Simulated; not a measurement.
Species: Hs I. Configuration: [Rn] 5f14 6d6 7s2 (the NIST ground configuration).

Method: scalar-relativistic Kohn-Sham, TASK exchange with Perdew-Wang LDA correlation, spin-polarised, spherical densities, finite nucleus; open shells are filled with parallel spins first (spin-orbit coupling, left out, can overturn this in heavy ions); meta-GGA in the generalised Kohn-Sham scheme; Fermi nuclear charge, rms radius 5.97 fm (estimated from 0.836 A^(1/3) + 0.57 fm); computed with a radial shooting solver on a logarithmic mesh with Libxc functionals.

Energy parts (eV):
total: -1157268.02
kinetic: 1486544.87
electron-nucleus: -3044135.97
Hartree: 417503.74
exchange-correlation: -17180.65

Orbitals (lengths in bohr, moments of r in powers of bohr; r(90%) holds 90 % of the orbital's charge):
| orbital | occ. | eigenvalue (eV) | r(90%) | <r^2> |
|---|---|---|---|---|
| 1s up | 1 | -174331.1 | 0.0199 | 0.0001599 |
| 1s down | 1 | -174331.1 | 0.0199 | 0.0001599 |
| 2s up | 1 | -34911.78 | 0.0696 | 0.002336 |
| 2s down | 1 | -34911.63 | 0.0696 | 0.002336 |
| 2p up | 3 | -26899.77 | 0.0717 | 0.002342 |
| 2p down | 3 | -26899.63 | 0.0717 | 0.002342 |
| 3s up | 1 | -9276.842 | 0.169 | 0.01512 |
| 3s down | 1 | -9276.796 | 0.169 | 0.01512 |
| 3p up | 3 | -7122.919 | 0.185 | 0.01766 |
| 3p down | 3 | -7122.876 | 0.185 | 0.01766 |
| 3d up | 5 | -5706.690 | 0.175 | 0.01500 |
| 3d down | 5 | -5706.591 | 0.175 | 0.01500 |
| 4s up | 1 | -2599.498 | 0.350 | 0.06780 |
| 4s down | 1 | -2599.400 | 0.350 | 0.06780 |
| 4p up | 3 | -1899.222 | 0.392 | 0.08405 |
| 4p down | 3 | -1899.135 | 0.392 | 0.08405 |
| 4d up | 5 | -1357.836 | 0.414 | 0.09065 |
| 4d down | 5 | -1357.722 | 0.414 | 0.09065 |
| 4f up | 7 | -839.1118 | 0.408 | 0.08297 |
| 4f down | 7 | -838.9980 | 0.408 | 0.08296 |
| 5s up | 1 | -648.2231 | 0.688 | 0.2671 |
| 5s down | 1 | -647.9764 | 0.688 | 0.2672 |
| 5p up | 3 | -417.6152 | 0.796 | 0.3539 |
| 5p down | 3 | -417.4122 | 0.796 | 0.3540 |
| 5d up | 5 | -223.2698 | 0.923 | 0.4622 |
| 5d down | 5 | -223.0780 | 0.922 | 0.4618 |
| 5f up | 7 | -44.0556 | 1.23 | 0.7628 |
| 5f down | 7 | -43.4661 | 1.22 | 0.7470 |
| 6s up | 1 | -109.2311 | 1.46 | 1.190 |
| 6s down | 1 | -108.3146 | 1.45 | 1.174 |
| 6p up | 3 | -50.5321 | 1.88 | 1.921 |
| 6p down | 3 | -48.2260 | 1.85 | 1.869 |
| 6d up | 5 | -6.5589 | 3.09 | 4.751 |
| 6d down | 1 | -2.9816 | 3.46 | 5.663 |
| 7s up | 1 | -9.5031 | 3.83 | 7.862 |
| 7s down | 1 | -7.0128 | 4.29 | 9.583 |

The highest occupied level is 6d down at -2.982 eV. Spin moment in Bohr magnetons: 4.

The run behind this needed 0.36 s of wall time on one thread (processor not recorded).
